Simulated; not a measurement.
A set of 12 reactions (group exchange), with CCSD(T)/CBS values in kJ/mol:

```tsv
reaction	ΔE
`N[SiH]([SiH3])O[SiH3]` + `[AlH3]` → `N[SiH]([AlH2])[SiH3]` + `O[SiH3]`	126.9
`[OH][Ga]([F])[SH]` + `CCCCS` → `C[CH2][Ga]([OH])[F]` + `SCCS`	103.8
`OC(O)(F)O[SiH3]` + `ClC[TeH]` → `[SiH3]C(Cl)[TeH]` + `OC(O)(O)F`	80.8
`[BH2][SnH2][BH]F` + CH₃NH₂ → `[BH2][SnH2][NH2]` + `CBF`	-103.4
`C[NH][GeH2][CH3]` + GeH₄ → `[CH3][GeH2][GeH3]` + CH₃NH₂	-29.2
`C[O][Ga]([OH])[O]C` + `NS` → `C[O][Ga]([OH])[SH]` + `CON`	72.7
`[AlH2][BH]O[SiH3]` + `C1NCS1` → `[SiH3]C1NCS1` + `O[BH][AlH2]`	90.7
`CB(S)O[SiH3]` + CH₄ → `CB(C)S` + `O[SiH3]`	121.4
`[NH2][AlH][SiH2][TeH]` + CH₃NH₂ → `C[SiH2][TeH]` + `[NH2][AlH][NH2]`	-159.8
`CCB(F)Br` + `O[SiH2]F` → `O[SiH2]B(F)Br` + `CCF`	265.1
`C[SiH2]B[NH][AlH2]` + `C=C(F)F` → `FC(F)=[CH][AlH2]` + `C[SiH2]BN`	43.0
`CC(C)N` + `[OH][GaH][SH]` → `C[CH](C)[Ga]([OH])[SH]` + NH₃	-49.5
```

Gas-phase electronic energies from the program, PBE0-D4/def2-TZVP geometries. CBS: MP2 limit from def2 TZ/QZ plus the TZ coupled-cluster correction, frozen cores. This one scheme is used for every species. Functionals use def2-TZVPP. Elements past krypton have def2 core potentials. For Br, Ga, Ge, Sn, Te outer-core shells are correlated without core-valence functions, which leaves a few kJ/mol of doubt a bond. Scalar relativity is left out up to krypton. Each species was taken in one conformer, which may not be the lowest.

Problem. Give the mean, mean absolute and largest difference (level minus CCSD(T)/CBS, kJ/mol) for: PBE-D4, r2SCAN-D4, PBE0-D4, ωB97X-V, ωB97M-V, B2PLYP, PBE, MP2/def2-TZVPP, SCS-MP2/def2-TZVPP, CCSD/def2-TZVPP, MP2/def2-QZVPP, SCS-MP2/def2-QZVPP, HF/CBS(def2), MP2/CBS(def2). (Best estimate.)

Solution. Computed: 
| level | mean | mean absolute | largest |
| --- | --- | --- | --- |
| PBE-D4 | -6.8 | 13.6 | -29.2 |
| r2SCAN-D4 | -1.2 | 4.6 | -9.6 |
| PBE0-D4 | -3.2 | 9.4 | -17.7 |
| ωB97X-V | 1.3 | 4.9 | 14.2 |
| ωB97M-V | 0.6 | 3.5 | 11.0 |
| B2PLYP | 2.3 | 4.0 | 10.3 |
| PBE | -6.5 | 14.3 | -30.4 |
| MP2/def2-TZVPP | 1.6 | 4.6 | 13.4 |
| SCS-MP2/def2-TZVPP | 3.9 | 5.4 | 11.1 |
| CCSD/def2-TZVPP | 3.2 | 3.2 | 8.7 |
| MP2/def2-QZVPP | 1.1 | 5.2 | 15.5 |
| SCS-MP2/def2-QZVPP | 3.5 | 5.7 | 11.7 |
| HF/CBS(def2) | 14.2 | 15.8 | 33.6 |
| MP2/CBS(def2) | 0.1 | 5.4 | 15.7 |

The largest T1 diagnostic in the set is 0.015, for `[BH2][SnH2][BH]F` (customary mark 0.02).

CCSD(T)/CBS is a level of theory with its own doubt, and the functionals carry their triple-zeta basis error, so these figures describe this set and don't rank the functionals.

Wall times of runs on species here (4 to 15 atoms): PBE-D4/def2-TZVPP single point (45 runs), 0.3 to 10 s each on 2 to 4 threads, plus one NVIDIA H100 GPU for 3 of the runs; B97M-V/def2-TZVPP single point (34 runs), 1 to 15 s each on 2 to 4 threads; MP2/def2-QZVPP single point (35 runs), 3.4 to 45 s each on 2 to 4 threads, plus one NVIDIA H100 GPU for 4 of the runs; PBE0-D4/def2-TZVP vibrational analysis (34 runs), 1.7 s to 4.7 min each on 2 to 4 threads. They ran on various AMD EPYC, Arm Neoverse and Intel Xeon processors (where recorded). Some hosts and some GPUs were shared, so the times are rough. The program was a development build.
